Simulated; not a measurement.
Pm3+, 58 electrons, occupied as [Kr] 4d10 4f4 5s1 5p6 6s1 (not the ground configuration).

Calculated with a radial shooting solver on a logarithmic mesh with Libxc functionals: scalar-relativistic Kohn-Sham, OLYP, spin-polarised, spherical densities, finite nucleus; open shells are filled with parallel spins first (spin-orbit coupling, left out, can overturn this in heavy ions); Fermi nuclear charge, rms radius 4.962 fm.

Energy parts (hartree):
total: -10020.5771
kinetic: 10686.7670
electron-nucleus: -24285.0504
Hartree: 3809.0459
exchange-correlation: -231.3396

Orbitals (lengths in bohr, moments of r in powers of bohr; r(max) is where P^2 peaks; r(90%) holds 90 % of the orbital's charge):
orbital  occ.  eigenvalue (hartree)  r(90%)      <r^2>   r(max)
1s up       1             -1655.620  0.0419  0.0007319  0.01479
1s down     1             -1655.615  0.0419  0.0007319  0.01479
2s up       1             -270.5590   0.153    0.01156  0.08381
2s down     1             -270.5547   0.153    0.01156  0.08381
2p up       3             -241.8188   0.142   0.009260  0.06762
2p down     3             -241.8149   0.142   0.009260  0.06762
3s up       1             -60.16981   0.382    0.07756   0.2386
3s down     1             -60.11180   0.382    0.07745   0.2386
3p up       3             -51.14321   0.387    0.07761   0.2338
3p down     3             -51.08509   0.387    0.07748   0.2337
3d up       5             -38.77478   0.368    0.06563   0.1917
3d down     5             -38.72942   0.368    0.06548   0.1916
4s up       1             -13.14490   0.850     0.3952   0.5515
4s down     1             -13.00634   0.849     0.3947   0.5514
4p up       3             -10.17574   0.910     0.4456   0.5754
4p down     3             -10.03599   0.909     0.4446   0.5753
4d up       5              -5.98075    1.03     0.5416   0.6010
4d down     5              -5.83532    1.02     0.5399   0.6007
5s up       1              -2.80593    1.96      2.117    1.260
5s down     0              -2.67782    2.00      2.186    1.275
5p up       3              -2.02824    2.25      2.737    1.404
5p down     3              -1.92688    2.30      2.857    1.429
4f up       4              -1.47546    1.51      1.018   0.6236
4f down     0              -1.32694    1.55      1.070   0.6237
6s up       1              -0.88569    4.40      10.82    2.923
6s down     0              -0.86743    4.47      11.29    3.026

The highest occupied level is 6s up at -24.101 eV. The configuration is held as typed, so some empty levels lie below it. Summed over all electrons, <r^2> = 44.02 bohr^2, which gives a Langevin (diamagnetic) susceptibility term of -34.9 x 10^-6 cm^3/mol. The electron density at the nucleus is 5.136e+05 e/bohr^3 (large components only). The spin density at the nucleus is 292.6 e/bohr^3 (1s 1.0, 2s -0.1, 3s -9.4, 4s 1.7, 5s 250.9, 6s 48.5).

Time and hardware: the calculation behind this took 0.22 s (wall time) on one thread (processor not recorded).
